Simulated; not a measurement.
`FC([SiH3])O[SiH3]` + `[OH][Sn][O][SiH3]` → `[SiH3][O][Sn][O][SiH3]` + `FCO[SiH3]`  (ligand exchange at the Si–C bond)

Calculated with an electronic-structure code (gas phase, PBE0-D4/def2-TZVP geometries, no zero-point term in ΔE). CBS: MP2 limit from def2 TZ/QZ plus the TZ coupled-cluster correction, frozen cores. DFT in def2-TZVPP. B3LYP here is the variant with VWN-RPA as its local correlation; programs differ in this. def2 core potentials past Kr. For Sn outer-core shells are correlated without core-valence functions, which leaves a few kJ/mol of doubt a bond. Each species was taken in one conformer, which may not be the lowest.

`FC([SiH3])O[SiH3]`:

```xyz
12

F    -1.434    0.128   -0.956
C    -0.086   -0.006   -0.625
Si    0.521   -1.734   -1.179
O     0.067    0.116    0.741
Si   -0.313    1.493    1.591
H     0.422    0.818   -1.148
H     1.970   -1.839   -0.871
H     0.307   -1.871   -2.642
H    -0.248   -2.762   -0.438
H    -1.765    1.575    1.876
H     0.451    1.404    2.855
H     0.107    2.678    0.795
```

`[OH][Sn][O][SiH3]`:

Cartesian coordinates in Å:
```
O 0.180 -2.293 0.861
Sn -1.500 -1.855 -0.074
O -1.071 0.037 -0.515
Si 0.101 1.154 -0.345
H 0.829 -1.586 0.929
H -0.412 2.344 0.386
H 1.261 0.612 0.430
H 0.612 1.586 -1.674
```

`[SiH3][O][Sn][O][SiH3]`:

Z-matrix (Å, degrees):
```
Si
O 1 1.633
H 1 1.490 2 111.2
H 1 1.488 2 110.7 3 -120.6
H 1 1.488 2 109.5 3 119.6
Sn 2 1.972 1 147.5 3 28.0
O 6 1.972 2 98.4 1 9.8
Si 7 1.633 6 148.4 2 10.1
H 8 1.488 7 109.5 6 146.6
H 8 1.488 7 110.7 6 -93.6
H 8 1.490 7 111.2 6 27.0
```

`FCO[SiH3]`:

```xyz
9

F     0.755   -1.464    1.091
C     1.083   -0.814   -0.080
O     0.630    0.479   -0.055
Si   -0.974    0.897    0.020
H     2.172   -0.801   -0.157
H     0.630   -1.391   -0.896
H    -1.756   -0.017   -0.856
H    -1.046    2.291   -0.474
H    -1.494    0.819    1.406
```

```json
{"level": "PBE-D4", "ΔE (kcal/mol)": "-27.5"}
{"level": "PBE0-D4", "ΔE (kcal/mol)": "-30.2"}
{"level": "B3LYP", "ΔE (kcal/mol)": "-31.1"}
{"level": "MP2/CBS(def2)", "ΔE (kcal/mol)": "-33.4"}
```

Problem. What does CCSD(T)/CBS give? (Estimate.)

Solution. The program gave: -32.3 kcal/mol. The listed levels differ from it by 4.8, 2.1, 1.2, -1.1 kcal/mol.

Largest T1 diagnostic among the species: 0.016.

In def2-TZVPP, CCSD(T) changes the Hartree–Fock value by +5.8 kcal/mol (the triples alone add +0.9 kcal/mol) and MP2 changes it by +4.7 kcal/mol. From PBE to PBE0 (25 % exact exchange), in def2-TZVPP and without D4, ΔE moves by −2.7 kcal/mol. The D4 term adds −1.0 kcal/mol with B3LYP and −0.6 kcal/mol with PBE0; it sums over pairs of atoms, weighted by their polarisabilities, and B3LYP, whose exchange is more repulsive, gets the larger term.

CCSD(T)/CBS has its own doubt, a few kJ/mol and more with outer-core shells, so smaller differences from it don't rank the levels.

Wall times of runs on species here (8 to 12 atoms): PBE-D4/def2-TZVPP single point (4 runs), 1.6 to 4.7 s each on 2 to 4 threads, plus one NVIDIA H100 GPU for one of the runs; PBE0-D4/def2-TZVPP single point (4 runs), 1.8 to 8 s each on 2 to 4 threads, plus one NVIDIA H100 GPU for one of the runs; PBE0-D4/def2-TZVP relaxation (4 runs), 18 to 74 s each on 2 to 4 threads, plus one NVIDIA H100 GPU for one of the runs; CCSD(T)/def2-TZVPP single point (4 runs), 11 s to 4.1 min each on 2 to 4 threads, plus one NVIDIA H100 GPU for one of the runs; PBE0-D4/def2-TZVP vibrational analysis (3 runs), 72 s to 2 min each on 2 to 4 threads, plus one NVIDIA H100 GPU for one of the runs. They ran on various AMD EPYC and Arm Neoverse processors. The hosts and some GPUs were shared, so the times are rough. The program was a development build.
